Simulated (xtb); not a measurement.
ethylene glycol (C2H6O2), singlet, at a GFN2-xTB geometry. Base run: GFN0-xTB (xtb).

Geometry (Å):
```xyz
10

O      1.3886    -0.5066     0.0219
C      0.6316     0.6684    -0.1984
C     -0.8096     0.2357    -0.4710
O     -1.3763    -0.4034     0.6408
H      2.3022    -0.2674     0.2037
H      0.6575     1.3137     0.6900
H      1.0170     1.2285    -1.0604
H     -1.4283     1.1103    -0.6812
H     -0.8163    -0.4307    -1.3451
H     -0.7626    -1.0997     0.9070
```
Charge 0, spin multiplicity 1.
All else is at xtb's defaults.
Base energy -14.07723 Eh.

Each row names what was changed in the base input (with any setting that the change needs).

| change | ΔE vs base (kcal/mol) | HOMO-LUMO gap (eV) |
|---|---|---|
| base | 0.000 | 6.55 |
| etemp = 1000 | 0.000 | 6.55 |
| etemp = 10 | 0.000 | 6.55 |
| acc = 1000 | 0.000 | 6.55 |
| etemp = 3000 | 0.000 | 6.55 |
| etemp = 10000 | (withheld) | 6.55 |
| acc = 30 | 0.000 | 6.55 |

### Question
Some entries are withheld; supply them.

### Answer

- etemp = 10000, ΔE vs base (kcal/mol): -4.21
